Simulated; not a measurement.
As4+, configuration [Ar] 3d10 4s1. Calculated with a radial shooting solver on a logarithmic mesh with Libxc functionals: non-relativistic Kohn-Sham, PBE, spin-polarised, spherical densities, point nucleus; open shells are filled with parallel spins first.

X-ray form factor f0, the Fourier transform of the density (f0(0) = 29):

sin(theta)/lambda (1/angstrom),f0 (electrons)
0.05,28.769
0.1,28.106
0.15,27.086
0.2,25.809
0.25,24.373
0.3,22.858
0.4,19.814
0.5,16.965
0.6,14.456
0.8,10.662
1,8.342
1.25,6.764
1.5,5.858
2,4.532

Run time: the calculation behind this took 0.24 s of wall time on one thread (processor not recorded).
